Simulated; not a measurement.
`CN(C)[SiH](O)O` + `F[SiH2]N[SiH2]Cl` → `CN([SiH2]F)[SiH2]Cl` + `CN[SiH](O)O`  (substitution at a C–N bond)

Calculated with an electronic-structure code (gas phase, PBE0-D4/def2-TZVP geometries, no zero-point term in ΔE). CBS: MP2 limit from def2 TZ/QZ plus the TZ coupled-cluster correction, frozen cores. DFT in def2-TZVPP. B3LYP here is the variant with VWN-RPA as its local correlation; programs differ in this. Each species was taken in one conformer, which may not be the lowest.

| level | ΔE (kcal/mol) |
| --- | --- |
| PBE-D4 | 3.0 |
| PBE0-D4 | 3.0 |
| B3LYP-D4 | 2.8 |
| ωB97M-V | 3.0 |
| PBE | 3.3 |
| PBE0 | 3.2 |
| SCS-MP2/def2-TZVPP | 3.0 |
| MP2/CBS(def2) | 2.8 |

(1) What does CCSD(T)/CBS give? (An estimate is asked.)

Largest T1 diagnostic among the species: 0.011.

## Answers

(1) The calculation gave: +2.7 kcal/mol. The listed levels differ from it by 0.3, 0.3, 0.1, 0.3, 0.6, 0.5, 0.3, 0.1 kcal/mol.

CCSD(T)/CBS has its own doubt, a few kJ/mol and more with outer-core shells, so smaller differences from it don't rank the levels.

Wall time of a run on species here: PBE0-D4/def2-TZVP vibrational analysis, 1.9 min. It ran on 4 threads (processor not recorded). Development build of the program.
